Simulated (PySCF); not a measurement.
PySCF input for B(F)(OH)(OSiH3) (BFH4O2Si), SMILES FB(O[SiH3])O, PBE0/def2-TZVP. Geometry optimised at B3LYP-D3(BJ)/def2-SVP. This is a generated structure with no PubChem entry under its InChIKey; it may be hypothetical. Other conformers were not sampled.

```python
import numpy as np
from pyscf import gto, scf, dft, lo
from pyscf.data import radii
from pyscf.prop.polarizability import rks as pol

mol = gto.M(
    atom='''
    B    -0.04822972   -0.96302548   -0.00000000
    F    -0.81782175   -2.05739972    0.00000000
    O     1.30586795   -1.08450917   -0.00000000
    H     1.60805200   -2.00108683    0.00000000
    O    -0.63824072    0.25180646    0.00000000
    Si    0.00866554    1.80195205   -0.00000000
    H     0.83673982    2.01344400   -1.21887094
    H     0.83673982    2.01344400    1.21887095
    H    -1.14232256    2.74021679    0.00000000
    ''',
    basis='def2-TZVP',
    charge=0,
    spin=0,
    symmetry=True,
    max_memory=1600,
    verbose=4,
)
mf = dft.RKS(mol, xc='pbe0').density_fit(auxbasis='def2-universal-jkfit')
mf.grids.level = 3
mf.conv_tol = 1e-10
mf.max_cycle = 100
mf.kernel()
mf.analyze()

# [left out here: the lines that compute and print the populations, bond orders and multipoles]
```

Output:

```
PySCF version 2.14.0

[INPUT] verbose = 4
[INPUT] num. atoms = 9
[INPUT] num. electrons = 48
[INPUT] charge = 0
[INPUT] spin (= nelec alpha-beta = 2S) = 0
[INPUT] symmetry True subgroup None
[INPUT] Mole.unit = angstrom
[INPUT] Symbol           X                Y                Z      unit          X                Y                Z       unit  Magmom
[INPUT]  1 B     -0.048229720000  -0.963025480000   0.000000000000 AA   -0.091140961864  -1.819854408178   0.000000000000 Bohr   0.0
[INPUT]  2 F     -0.817821750000  -2.057399720000   0.000000000000 AA   -1.545459126213  -3.887921999557   0.000000000000 Bohr   0.0
[INPUT]  3 O      1.305867950000  -1.084509170000   0.000000000000 AA    2.467732780347  -2.049425310879   0.000000000000 Bohr   0.0
[INPUT]  4 H      1.608052000000  -2.001086830000   0.000000000000 AA    3.038777874059  -3.781506060174   0.000000000000 Bohr   0.0
[INPUT]  5 O     -0.638240720000   0.251806460000   0.000000000000 AA   -1.206100162345   0.475845245796   0.000000000000 Bohr   0.0
[INPUT]  6 Si     0.008665540000   1.801952050000   0.000000000000 AA    0.016375497321   3.405195864099   0.000000000000 Bohr   0.0
[INPUT]  7 H      0.836739820000   2.013444000000  -1.218870940000 AA    1.581209097318   3.804857727149  -2.303332257791 Bohr   0.0
[INPUT]  8 H      0.836739820000   2.013444000000   1.218870950000 AA    1.581209097318   3.804857727149   2.303332276688 Bohr   0.0
[INPUT]  9 H     -1.142322560000   2.740216790000   0.000000000000 AA   -2.158676784312   5.178259255035   0.000000000000 Bohr   0.0

nuclear repulsion = 220.950976439709
point group symmetry = Cs
symmetry origin: [5.11800830e-09 3.93692930e-09 3.93692939e-10]
symmetry axis x: [ 1.00000000e+00 -7.42362489e-11  3.31342489e-10]
symmetry axis y: [-7.42362488e-11 -1.00000000e+00 -1.75451488e-10]
symmetry axis z: [ 3.31342489e-10  1.75451620e-10 -1.00000000e+00]
num. orbitals of irrep A' = 125
num. orbitals of irrep A" = 60
number of shells = 73
number of NR pGTOs = 279
[...]
MO #130 (A" #42), energy= 2.98169504328892 occ= 0
MO #131 (A" #43), energy= 3.02012935393473 occ= 0
MO #132 (A' #89), energy= 3.13686725396167 occ= 0
MO #133 (A' #90), energy= 3.27371475277545 occ= 0
MO #134 (A' #91), energy= 3.38919891787173 occ= 0
MO #135 (A" #44), energy= 3.50529256326119 occ= 0
MO #136 (A' #92), energy= 3.58360723117514 occ= 0
MO #137 (A' #93), energy= 3.74431294754044 occ= 0
MO #138 (A' #94), energy= 3.94449839468525 occ= 0
MO #139 (A' #95), energy= 3.97480206080825 occ= 0
MO #140 (A' #96), energy= 4.13760245914125 occ= 0
MO #141 (A' #97), energy= 4.30568757910352 occ= 0
MO #142 (A" #45), energy= 5.15125698610449 occ= 0
MO #143 (A' #98), energy= 5.17483558195716 occ= 0
MO #144 (A" #46), energy= 5.21197161927685 occ= 0
MO #145 (A" #47), energy= 5.29032432666139 occ= 0
MO #146 (A' #99), energy= 5.30621540361345 occ= 0
MO #147 (A' #100), energy= 5.40865146941023 occ= 0
MO #148 (A" #48), energy= 5.4506088152001 occ= 0
MO #149 (A' #101), energy= 5.57287055739915 occ= 0
MO #150 (A" #49), energy= 5.5907042081049 occ= 0
MO #151 (A' #102), energy= 5.65793904090413 occ= 0
MO #152 (A" #50), energy= 5.68113937147924 occ= 0
MO #153 (A' #103), energy= 5.87638862150954 occ= 0
MO #154 (A" #51), energy= 6.19350864005551 occ= 0
MO #155 (A' #104), energy= 6.2069576876695 occ= 0
MO #156 (A' #105), energy= 6.24573763934567 occ= 0
MO #157 (A' #106), energy= 6.28324024015449 occ= 0
MO #158 (A" #52), energy= 6.3938400264032 occ= 0
MO #159 (A' #107), energy= 6.53806949052879 occ= 0
MO #160 (A" #53), energy= 6.54662038284595 occ= 0
MO #161 (A' #108), energy= 6.6627346185851 occ= 0
MO #162 (A" #54), energy= 6.66524014705581 occ= 0
MO #163 (A' #109), energy= 6.71433306858227 occ= 0
MO #164 (A" #55), energy= 6.76377890548204 occ= 0
MO #165 (A' #110), energy= 6.84914581410938 occ= 0
MO #166 (A" #56), energy= 6.91324605325034 occ= 0
MO #167 (A' #111), energy= 6.92414899003724 occ= 0
MO #168 (A' #112), energy= 7.00746999411488 occ= 0
MO #169 (A' #113), energy= 7.02089635892217 occ= 0
MO #170 (A" #57), energy= 7.07417728860641 occ= 0
MO #171 (A' #114), energy= 7.13191649156069 occ= 0
MO #172 (A" #58), energy= 7.15667194768186 occ= 0
MO #173 (A' #115), energy= 7.19306023276696 occ= 0
MO #174 (A' #116), energy= 7.35980133576973 occ= 0
MO #175 (A' #117), energy= 7.65431813377162 occ= 0
MO #176 (A" #59), energy= 8.40807250055326 occ= 0
MO #177 (A' #118), energy= 8.48341256227507 occ= 0
MO #178 (A" #60), energy= 8.79332536592376 occ= 0
MO #179 (A' #119), energy= 8.93118727823209 occ= 0
MO #180 (A' #120), energy= 9.14686786649134 occ= 0
MO #181 (A' #121), energy= 11.1207786890302 occ= 0
MO #182 (A' #122), energy= 16.2573263135665 occ= 0
MO #183 (A' #123), energy= 43.5242390640919 occ= 0
MO #184 (A' #124), energy= 43.7902935516291 occ= 0
MO #185 (A' #125), energy= 57.264722774768 occ= 0
 ** Mulliken pop on meta-lowdin orthogonal AOs  **
 ** Mulliken pop  **
pop of  0 B 1s            1.99964
pop of  0 B 2s            0.56305
pop of  0 B 3s            0.00883
pop of  0 B 4s            0.00070
pop of  0 B 5s            0.00169
pop of  0 B 2px           0.60497
pop of  0 B 2py           0.58864
pop of  0 B 2pz           0.49169
pop of  0 B 3px           0.02087
pop of  0 B 3py           0.01612
pop of  0 B 3pz           0.00511
pop of  0 B 4px           0.00285
pop of  0 B 4py           0.00271
pop of  0 B 4pz           0.00032
pop of  0 B 3dxy          0.00315
pop of  0 B 3dyz          0.00550
pop of  0 B 3dz^2         0.00133
pop of  0 B 3dxz          0.00515
pop of  0 B 3dx2-y2       0.00417
pop of  0 B 4dxy          0.00128
pop of  0 B 4dyz          0.00024
pop of  0 B 4dz^2         0.00024
pop of  0 B 4dxz          0.00023
pop of  0 B 4dx2-y2       0.00096
pop of  0 B 4f-3          0.00062
pop of  0 B 4f-2          0.00013
pop of  0 B 4f-1          0.00094
pop of  0 B 4f+0          0.00076
pop of  0 B 4f+1          0.00068
pop of  0 B 4f+2          0.00004
pop of  0 B 4f+3          0.00044
pop of  1 F 1s            1.99997
pop of  1 F 2s            1.77653
pop of  1 F 3s            0.00298
pop of  1 F 4s            0.00090
pop of  1 F 5s            0.00003
pop of  1 F 2px           1.86240
pop of  1 F 2py           1.79748
pop of  1 F 2pz           1.86807
pop of  1 F 3px           0.00200
pop of  1 F 3py           0.00133
pop of  1 F 3pz           0.00139
pop of  1 F 4px           0.00040
pop of  1 F 4py           0.00058
pop of  1 F 4pz           0.00034
pop of  1 F 3dxy          0.00360
pop of  1 F 3dyz          0.00103
pop of  1 F 3dz^2         0.00120
pop of  1 F 3dxz          0.00062
pop of  1 F 3dx2-y2       0.00164
pop of  1 F 4dxy          0.00058
pop of  1 F 4dyz          0.00011
pop of  1 F 4dz^2         0.00019
pop of  1 F 4dxz          0.00007
pop of  1 F 4dx2-y2       0.00019
pop of  1 F 4f-3          0.00006
pop of  1 F 4f-2          0.00004
pop of  1 F 4f-1          0.00006
pop of  1 F 4f+0          0.00002
pop of  1 F 4f+1          0.00003
pop of  1 F 4f+2          0.00001
pop of  1 F 4f+3          0.00019
pop of  2 O 1s            1.99995
pop of  2 O 2s            1.57097
pop of  2 O 3s            0.00306
pop of  2 O 4s            0.00123
pop of  2 O 5s            0.00005
pop of  2 O 2px           1.60474
pop of  2 O 2py           1.54184
pop of  2 O 2pz           1.79253
pop of  2 O 3px           0.00384
pop of  2 O 3py           0.00359
pop of  2 O 3pz           0.00244
pop of  2 O 4px           0.00051
pop of  2 O 4py           0.00071
pop of  2 O 4pz           0.00044
pop of  2 O 3dxy          0.00141
pop of  2 O 3dyz          0.00102
pop of  2 O 3dz^2         0.00316
pop of  2 O 3dxz          0.00132
pop of  2 O 3dx2-y2       0.00480
pop of  2 O 4dxy          0.00013
pop of  2 O 4dyz          0.00007
pop of  2 O 4dz^2         0.00036
pop of  2 O 4dxz          0.00009
pop of  2 O 4dx2-y2       0.00025
pop of  2 O 4f-3          0.00015
pop of  2 O 4f-2          0.00004
pop of  2 O 4f-1          0.00025
pop of  2 O 4f+0          0.00015
pop of  2 O 4f+1          0.00021
pop of  2 O 4f+2          0.00001
pop of  2 O 4f+3          0.00054
pop of  3 H 1s            0.61734
pop of  3 H 2s            0.00804
pop of  3 H 3s            0.00623
pop of  3 H 2px           0.00096
pop of  3 H 2py           0.00092
pop of  3 H 2pz           0.00148
pop of  4 O 1s            1.99996
pop of  4 O 2s            1.55324
pop of  4 O 3s            0.00199
pop of  4 O 4s            0.00095
pop of  4 O 5s            0.00007
pop of  4 O 2px           1.78652
pop of  4 O 2py           1.49702
pop of  4 O 2pz           1.75197
pop of  4 O 3px           0.00395
pop of  4 O 3py           0.00195
pop of  4 O 3pz           0.00337
pop of  4 O 4px           0.00109
pop of  4 O 4py           0.00156
pop of  4 O 4pz           0.00082
pop of  4 O 3dxy          0.00338
pop of  4 O 3dyz          0.00001
pop of  4 O 3dz^2         0.00206
pop of  4 O 3dxz          0.00171
pop of  4 O 3dx2-y2       0.00176
pop of  4 O 4dxy          0.00039
pop of  4 O 4dyz          0.00008
pop of  4 O 4dz^2         0.00032
pop of  4 O 4dxz          0.00019
pop of  4 O 4dx2-y2       0.00017
pop of  4 O 4f-3          0.00025
pop of  4 O 4f-2          0.00001
pop of  4 O 4f-1          0.00031
pop of  4 O 4f+0          0.00018
pop of  4 O 4f+1          0.00008
pop of  4 O 4f+2          0.00015
pop of  4 O 4f+3          0.00054
pop of  5 Si 1s           1.99999
pop of  5 Si 2s           1.99971
pop of  5 Si 3s           1.03408
pop of  5 Si 4s           0.00493
pop of  5 Si 5s           0.00024
pop of  5 Si 2px          1.99989
pop of  5 Si 2py          1.99988
pop of  5 Si 2pz          1.99989
pop of  5 Si 3px          0.78297
pop of  5 Si 3py          0.49802
pop of  5 Si 3pz          0.84020
pop of  5 Si 4px          0.01203
pop of  5 Si 4py          0.00934
pop of  5 Si 4pz          0.01168
pop of  5 Si 5px          0.00079
pop of  5 Si 5py          0.00142
pop of  5 Si 5pz          0.00039
pop of  5 Si 6px          0.00005
pop of  5 Si 6py          0.00010
pop of  5 Si 6pz          0.00003
pop of  5 Si 3dxy         0.01125
pop of  5 Si 3dyz         0.00853
pop of  5 Si 3dz^2        0.00615
pop of  5 Si 3dxz         0.00982
pop of  5 Si 3dx2-y2      0.00755
pop of  5 Si 4dxy         0.00287
pop of  5 Si 4dyz         0.00079
pop of  5 Si 4dz^2        0.00183
pop of  5 Si 4dxz         0.00227
pop of  5 Si 4dx2-y2      0.00131
pop of  5 Si 4f-3         0.00063
pop of  5 Si 4f-2         0.00018
pop of  5 Si 4f-1         0.00026
pop of  5 Si 4f+0         0.00009
pop of  5 Si 4f+1         0.00108
pop of  5 Si 4f+2         0.00009
pop of  5 Si 4f+3         0.00046
pop of  6 H 1s            1.09364
pop of  6 H 2s            0.00386
pop of  6 H 3s            0.00089
pop of  6 H 2px           0.00137
pop of  6 H 2py           0.00018
pop of  6 H 2pz           0.00308
pop of  7 H 1s            1.09364
pop of  7 H 2s            0.00386
pop of  7 H 3s            0.00089
pop of  7 H 2px           0.00137
pop of  7 H 2py           0.00018
pop of  7 H 2pz           0.00308
pop of  8 H 1s            1.08601
pop of  8 H 2s            0.00398
pop of  8 H 3s            0.00067
pop of  8 H 2px           0.00285
pop of  8 H 2py           0.00165
pop of  8 H 2pz           0.00002
 [note: PySCF takes these on meta-Lowdin orbitals]
 ** Mulliken atomic charges  **
charge of    0B =      0.66696
charge of    1F =     -0.32405
charge of    2O =     -0.53985
charge of    3H =      0.36502
charge of    4O =     -0.61604
charge of    5Si =      0.74920
charge of    6H =     -0.10302
charge of    7H =     -0.10302
charge of    8H =     -0.09520
Dipole moment(X, Y, Z, Debye):  1.31950, -0.09728,  0.00000
Mulliken charges [ 0.4513 -0.2546 -0.4242  0.3387 -0.3488  0.307  -0.0242 -0.0242 -0.0208] spin [0. 0. 0. 0. 0. 0. 0. 0. 0.]
lowdin charges [-1.1161  0.3061  0.1921  0.2189  0.2601  0.2479 -0.0356 -0.0356 -0.0377] spin [0. 0. 0. 0. 0. 0. 0. 0. 0.]
 [note: plain Lowdin charges and Wiberg (Lowdin) bond orders depend strongly on the basis; the negative B and positive F and O above are an artefact of this partition]
meta_lowdin charges [ 0.667  -0.3241 -0.5399  0.365  -0.616   0.7492 -0.103  -0.103  -0.0952] spin [0. 0. 0. 0. 0. 0. 0. 0. 0.]
IAO charges [ 0.7379 -0.3518 -0.5827  0.385  -0.667   0.8834 -0.1378 -0.1378 -0.1293] spin [0. 0. 0. 0. 0. 0. 0. 0. 0.]
bond order B1-F2: Mayer 1.162, Wiberg (Lowdin) 2.038
bond order B1-O3: Mayer 1.322, Wiberg (Lowdin) 1.998
bond order B1-H4: Mayer 0.027, Wiberg (Lowdin) 0.148
bond order O3-H4: Mayer 0.867, Wiberg (Lowdin) 0.941
bond order B1-O5: Mayer 1.271, Wiberg (Lowdin) 1.894
bond order B1-Si6: Mayer 0.059, Wiberg (Lowdin) 0.270
bond order O5-Si6: Mayer 1.079, Wiberg (Lowdin) 1.389
bond order Si6-H7: Mayer 0.948, Wiberg (Lowdin) 0.960
bond order Si6-H8: Mayer 0.948, Wiberg (Lowdin) 0.960
bond order Si6-H9: Mayer 0.956, Wiberg (Lowdin) 0.967
dipole / D [ 1.3195 -0.0973  0.    ] traceless quadrupole (Buckingham) / D A [[-3.744  -6.566   0.    ]
 [-6.566   4.1339  0.    ]
 [ 0.      0.     -0.3899]]
ESP charges [ 0.8079 -0.3457 -0.6786  0.4297 -0.4108  0.3559 -0.0537 -0.0537 -0.0511]
Isotropic polarizability 44.863276693
Polarizability anisotropy 10.7770310583
 [note: in bohr^3; this anisotropy uses the diagonal elements only and omits xy = -2.13, so the full anisotropy is larger]
```

The calculation finished and met its thresholds.
